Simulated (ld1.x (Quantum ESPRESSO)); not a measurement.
# Before and after: TM potential for Po

ld1.x (Quantum ESPRESSO) 7.5 input, shortened:

```
&input
   title='Po', zed=84., rel=1, dft='PBE', iswitch=3,
   config='[Xe] 4f14 5d10 6s2 6p4'
 /
 &inputp
   pseudotype=2, tm=.true., lloc=-1, rcloc=1.45,
   nlcc=.true., rcore=0.75
 /
2
6S  1  0   2.00   0.00  1.50  1.50  0.0
6P  2  1   4.00   0.00  1.95  1.95  0.0
 &test
   configts(1)='6s2 6p4'
 /
```

All-electron outer shells of the reference configuration (PBE, scalar-relativistic, ld1.x):

| shell | level (eV) | outermost node (bohr) | outermost maximum (bohr) |
| --- | --- | --- | --- |
| 5p | -106.19 | 0.47 | 0.83 |
| 5d | -33.23 | 0.50 | 0.99 |
| 6s | -16.91 | 0.96 | 1.79 |
| 6p | -5.62 | 1.11 | 2.30 |

Change: all radii but the core radius scaled by about 1.34 (s 2.02, p 2.62 bohr); local potential all-electron potential smoothed inside 1.96 bohr (lloc = -1).

Cutoffs: the cutoffs (Ry, on a coarse ladder) from which the occupation-weighted sum of valence levels, in a spherical-Bessel basis at the reference potential, stays within 10 and 1 mRy of its value at 400 Ry; they do not see the model core or the augmentation charge, which bear on the density cutoff. Errors are all-electron minus pseudo energies relative to the spin-unpolarised reference configuration.

Question: Predict the effect on cutoff, ghosts and configuration errors.

Answer: The potential gets softer (55 Ry and 140 Ry → 30 Ry and 45 Ry); the bound ghosts move from d, p, s to d, s; the number of tests that count goes from 7 to 2. A larger radius leaves more room for a smooth pseudo-wave, so fewer plane waves are needed.

```tsv
quantity	base	changed
cutoff, loose	55 Ry	30 Ry
cutoff, tight	140 Ry	45 Ry
loose cutoff by channel (10 mRy a level)	s 35 Ry, p 25 Ry	s 15 Ry, p 8 Ry
bound ghosts	s, p, d	s, d
tests counted (converged, no solver errors)	7 of 7	2 of 7
error for 6s2 6p4.3, meV [ΔE -1.38 eV]	+0.4	-18167
error for 6s2 6p3.5, meV [ΔE 3.69 eV]	-3.1	-3.6
```

Changed file: Tests not counted: 6s2 6p3 (solver errors, printed error -132 eV); 6s2 6p2 (solver errors, printed error -81.9 eV); 6s2 6p1 (solver errors, printed error -46.4 eV); 6s2 6p0 (solver errors, printed error -26.0 eV); 6s1 6p5 (solver errors, printed error -4.5 eV). These tests converged, but a pseudo level misses the all-electron one widely, so the file describes the atom poorly there or has found another state: 6s2 6p4.3: 6p by 16.6 eV. ld1.x printed “convergence not achieved” for 1 of the counted tests; its residual had stalled under 1e-8, short of the target of 1e-14. A true bound ghost makes a file unfit for plane-wave use even where its test errors are small: the radial tests pick states by their node count and pass the ghost by. Where a test does run into it, the solver fails or the error is huge.

Timing: of two timed runs behind this, the shorter took 1.5 s of wall time and the longer 2.3 s, on one thread (processor not recorded).
